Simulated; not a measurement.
Results of a calculation; reference values are marked as such.
Correlation energies from several functionals, in hartree. Species: Pr12+ [Kr] 4d10 5s1; Ba [Xe] 6s2; C3+ [He] 2s1; Ca [Ar] 4s2; Cm+ [Rn] 5f7 7s2. Code: a radial shooting solver on a logarithmic mesh with Libxc functionals. Model: non-relativistic Kohn-Sham, exchange-only LDA, spin-polarised, spherical densities, point nucleus. Every spin shell is full or empty, so the densities are truly spherical. Functionals are evaluated on that one density, not self-consistently.

functional    Pr12+       Ba        C3+        Ca      Cm+
PW92        -5.0054  -5.3535   -0.20265   -1.5741  -10.088
Wigner      -2.5506  -2.9685   -0.11262   -1.0182  -5.0564
Chachiyo    -4.9507  -5.2853   -0.19905   -1.5467  -9.9765
PBEsol      -3.0814  -3.3996  -0.072577  -0.89784  -6.7070
P86         -3.1116  -3.4192  -0.061109  -0.88678  -6.7437
PW91        -2.9687  -3.2455  -0.067429  -0.84404  -6.4368
AM05        -4.6800  -4.9924   -0.17732   -1.4300  -9.5402
TPSS        -2.7269  -3.0078  -0.054407  -0.77658  -6.0061
revTPSS     -2.7499  -3.0460  -0.057047  -0.79664  -6.0536
SCAN        -2.7051  -3.0160  -0.054621  -0.77219  -6.0824
r2SCAN      -2.7186  -3.0352  -0.054713  -0.77956  -6.0934
B95         -3.4602  -3.6849  -0.072840  -0.90909  -7.5181
Tao-Mo      -2.6431  -2.9067  -0.039096  -0.71437  -5.8927

Run times: 5 timed runs behind this took 0.12 to 0.51 s of wall time each (median 0.29 s), on one thread (processor not recorded).
